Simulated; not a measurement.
Species: the americium ion Am3+. Configuration: [Rn] 5f4 6f2 (not the ground configuration). Calculated with a radial shooting solver on a logarithmic mesh with Libxc functionals: Dirac Kohn-Sham, AM05, spin-unpolarised, spherical densities, point nucleus; open shells are shared between the two j in proportion to 2j + 1.

X-ray form factor f0, the Fourier transform of the density (f0(0) = 92):

sin(theta)/lambda (1/angstrom)  f0 (electrons)
0.05                                    90.627
0.1                                     87.404
0.15                                    83.572
0.2                                     79.511
0.25                                    75.296
0.3                                     71.108
0.4                                     63.496
0.5                                     57.193
0.6                                     51.933
0.8                                     43.461
1                                       36.940
1.25                                    30.671
1.5                                     25.703
2                                       18.670

The calculation behind this took 0.23 s (wall time) on one thread (processor not recorded).
